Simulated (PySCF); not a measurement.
## Magnetisability: `CS(=O)(=O)C(=C=O)CCl`, C$_{4}$H$_{5}$ClO$_{3}$S

Geometry:
| atom | x (Å) | y (Å) | z (Å) |
| --- | --- | --- | --- |
| C1 | -1.411 | 0.913 | 0.845 |
| S2 | -1.045 | -0.572 | -0.121 |
| O3 | -0.969 | -1.702 | 0.757 |
| O4 | -1.933 | -0.631 | -1.240 |
| C5 | 0.652 | -0.292 | -0.728 |
| C6 | 0.717 | 0.291 | -1.880 |
| O7 | 0.676 | 0.785 | -2.925 |
| C8 | 1.710 | -0.657 | 0.234 |
| Cl9 | 2.040 | 0.695 | 1.381 |
| H10 | -2.357 | 0.743 | 1.344 |
| H11 | -1.484 | 1.745 | 0.156 |
| H12 | -0.617 | 1.060 | 1.565 |
| H13 | 2.659 | -0.884 | -0.250 |
| H14 | 1.361 | -1.494 | 0.839 |

Computed with GIAO PBE/pcSseg-1 magnetisability, rotational g tensor and spin-rotation constants, non-relativistic, gas phase in PySCF 2.14.0. Geometry: GFN2-xTB.

(1) How diamagnetic is it, and how anisotropic?

(2) Split it along the inertial axes a, b, c into diamagnetic and paramagnetic parts about the centre of mass, with the quadrupole moment.

(3) And the rotational g tensor?

Answers

(1) Isotropic -1354 × 10⁻³⁰ J/T², or -81.5 × 10⁻⁶ cm³/mol; principal values -1498, -1317, -1246 × 10⁻³⁰ J/T², anisotropy 225 × 10⁻³⁰ J/T² (root of half the summed squared differences of the principal values). The susceptibility is in cgs units.

(2) 
| axis | χ (10⁻⁶ cm³/mol) | diamagnetic (10⁻⁶ cm³/mol) | paramagnetic (10⁻⁶ cm³/mol) | summed x² of all electrons (Å²) | quadrupole Θ (D Å) |
| --- | --- | --- | --- | --- | --- |
| a | -83.0 | -906.1 | 823.1 | 220.8 | -10.66 |
| b | -77.1 | -1198.0 | 1120.9 | 152.0 | +0.66 |
| c | -84.5 | -1581.3 | 1496.8 | 61.6 | +10.01 |

Anisotropies 2χaa − χbb − χcc = -4.4 and 2χbb − χaa − χcc = +13.3 × 10⁻⁶ cm³/mol. Θ is traceless in Buckingham's convention.

(3) 
```csv
axis,rotational constant (GHz),g,nuclear part,electronic part
a,1.4483,-0.0218,0.5383,-0.5600
b,1.0301,-0.0216,0.5209,-0.5425
c,0.7472,-0.0150,0.5105,-0.5254
```
Asymmetric top; isotopes 12C, 35Cl, 1H, 16O, 32S; no vibrational averaging.

Time and hardware: the PySCF run behind this (14 atoms in its input) needed 88 s (wall time) on one thread of Arm Neoverse N1, with a peak memory of 0.75 GiB. The host was shared with other jobs.
